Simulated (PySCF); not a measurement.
Compound: HfCpBr3, C5H5Br3Hf (singlet state).
Cartesian coordinates in Å at the PBE0-D3(BJ)/def2-SVP level; atoms count from 1:
```
atom  x, y, z in Å
Hf1    0.0822    0.0001   -1.3303
C2    -1.2503   -0.0904    0.7665
C3    -0.5041    1.1133    0.8253
C4     0.8672    0.7727    0.9056
C5     0.9688   -0.6430    0.9110
C6    -0.3390   -1.1755    0.8293
H7    -2.3333   -0.1696    0.6705
H8    -0.9129    2.1216    0.7881
H9     1.7021    1.4724    0.9367
H10    1.8947   -1.2158    0.9492
H11   -0.6012   -2.2319    0.7962
Br12   2.4369    0.0019   -2.1755
Br13  -1.0149    1.9663   -2.4153
Br14  -1.0155   -1.9661   -2.4141
```

Computed at PBE0/pcSseg-1 (def2-TZVP on Hf) (PySCF, non-relativistic but for the core potentials past Kr), with Q(79Br) = 0.313 b: Br12, 79Br (I = 3/2): χzz = 108.4 MHz, η = 0.521; Br13, 79Br (I = 3/2): χzz = 109.8 MHz, η = 0.436; Br14, 79Br (I = 3/2): χzz = 109.3 MHz, η = 0.459.

Task: Where would the pure quadrupole (NQR) lines of 79Br at Br12 fall for the rigid, isolated species?

Result: From ν = (|χ|/2)√(1 + η²/3): ν = 56.58 MHz (bromine bonded to Hf). For 81Br the ratio of quadrupole moments, 0.8354, gives 47.27 MHz.

Task: Where would the pure quadrupole (NQR) lines of 79Br at Br13 fall for the rigid, isolated species?

Result: From ν = (|χ|/2)√(1 + η²/3): ν = 56.59 MHz (bromine bonded to Hf). For 81Br the ratio of quadrupole moments, 0.8354, gives 47.27 MHz.

Task: Find the zero-field quadrupole resonance frequencies of 79Br at Br14.

Result: From ν = (|χ|/2)√(1 + η²/3): ν = 56.55 MHz (bromine bonded to Hf). For 81Br the ratio of quadrupole moments, 0.8354, gives 47.24 MHz.

In a crystal, neighbours and librations shift these lines. Atoms past krypton carry effective core potentials; spin–orbit coupling is left out. The calculation is non-relativistic apart from the core potentials, for bromine too. With so small a basis the couplings can be 20 % off.

Cost: the PBE0/pcSseg-1 Hf:def2-TZVP NMR shielding run behind this (14 atoms in its input) took 89 s of wall time on one thread of Intel Xeon 6975P-C, with a peak memory of 1.6 GiB. The host was shared, so the time is rough.
